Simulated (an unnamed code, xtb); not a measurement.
**Two structures of C3H7F3GaN**

Structure I: a singlet given by its coordinates. Structure II: `[CH3][Ga]([NH2])[CH2]C(F)(F)F`, a singlet. Both are isolated molecules in the gas phase, relaxed with B3LYP-D3(BJ)/def2-SVP; the shapes shown needn't be the lowest conformers.

I (Å):

```xyz
15

C    -0.6789    0.6287   -0.8618
C     1.1594   -1.3486    1.2307
C     1.4509   -0.3704    2.3210
F     1.4596    0.9034    1.8526
F     0.5404   -0.4404    3.3016
F     2.6670   -0.5575    2.8924
Ga   -0.2111   -1.1789   -0.2168
N     2.0301   -1.1989    0.0322
H    -1.7194    0.8639   -0.5839
H    -0.0280    1.3884   -0.4044
H    -0.6033    0.6959   -1.9582
H    -0.6914   -2.5557   -0.7928
H     1.2335   -2.3665    1.6315
H     2.8163   -1.8460   -0.0195
H     2.3776   -0.2453   -0.0695
```

Close contacts (Å): C1–Ga7 1.98, C2–C3 1.49, C2–Ga7 2.00, C2–N8 1.49, C3–F4 1.36, C3–F5 1.34, C3–F6 1.36, Ga7–N8 2.26, C1–H9 1.10, C1–H10 1.10, C1–H11 1.10, C2–H13 1.10, Ga7–H12 1.57, N8–H14 1.02, N8–H15 1.02.

II (Å):

| atom | x (Å) | y (Å) | z (Å) |
| --- | --- | --- | --- |
| C | 2.9432 | 0.1930 | -0.3805 |
| C | -0.5301 | -0.1792 | -0.2467 |
| C | -1.7514 | 0.6684 | -0.4273 |
| F | -2.8650 | 0.1146 | 0.0957 |
| F | -1.6129 | 1.8784 | 0.1597 |
| F | -2.0198 | 0.8972 | -1.7361 |
| Ga | 1.1320 | 0.6167 | -1.0311 |
| N | 0.8706 | 1.7275 | -2.4445 |
| H | 3.0645 | 0.5366 | 0.6595 |
| H | 3.7178 | 0.6720 | -0.9977 |
| H | 3.1120 | -0.8958 | -0.3897 |
| H | -0.0535 | 1.9754 | -2.7823 |
| H | 1.6044 | 2.2180 | -2.9436 |
| H | -0.7167 | -1.1566 | -0.7195 |
| H | -0.3918 | -0.3607 | 0.8297 |

**Question.** Estimate which is lower in electronic energy at CCSD(T)/def2-SVP + ΔMP2/def2-TZVPP, and by roughly how much.

**Answer.** The CCSD(T)/def2-SVP + ΔMP2/def2-TZVPP calculation puts structure II lower, by 31.4 kcal/mol.

How the difference moves with the method:

```tsv
level	geometry	E(II) − E(I) (kcal/mol)	departure from the last row (kcal/mol)	job, with rough time for the two
B3LYP-D3(BJ)/def2-SVP	B3LYP-D3(BJ)/def2-SVP	−27.4	+4.1	optimisation, 8.1 min
HF/def2-SVP	B3LYP-D3(BJ)/def2-SVP	−30.5	+1.0	part of the CCSD(T) run
MP2/def2-SVP	B3LYP-D3(BJ)/def2-SVP	−30.0	+1.4	part of the CCSD(T) run
CCSD(T)/def2-SVP	B3LYP-D3(BJ)/def2-SVP	−28.5	+3.0	single point
CCSD(T)/def2-SVP + ΔMP2/def2-TZVPP	B3LYP-D3(BJ)/def2-SVP	−31.4		single point, 8.5 min
```

The levels shown agree on the order. The largest departure from CCSD(T)/def2-SVP + ΔMP2/def2-TZVPP is that of B3LYP-D3(BJ)/def2-SVP, 4.1 kcal/mol. No reliable frequencies are at hand for I or II, so they aren't confirmed as minima. Levels run at GFN2-xTB geometries aren't shown. The last row adds to CCSD(T) the change of the MP2 difference between the two basis sets, here −3.0 kcal/mol.

The correlated steps freeze 16 core orbitals; the filled d shell of Ga is correlated, in a basis made for valence electrons. Programs: unnamed code, xtb 6.7.1; the last row on 2 threads of Arm Neoverse V1 on a shared host.

Wall times with 15 atoms in the input: unnamed code (10 runs), 0.77 s to 4.8 min each. They ran on 2 threads of Arm Neoverse V1. The times give a sense of scale. The machines were shared with other jobs. The unnamed code was a development build.
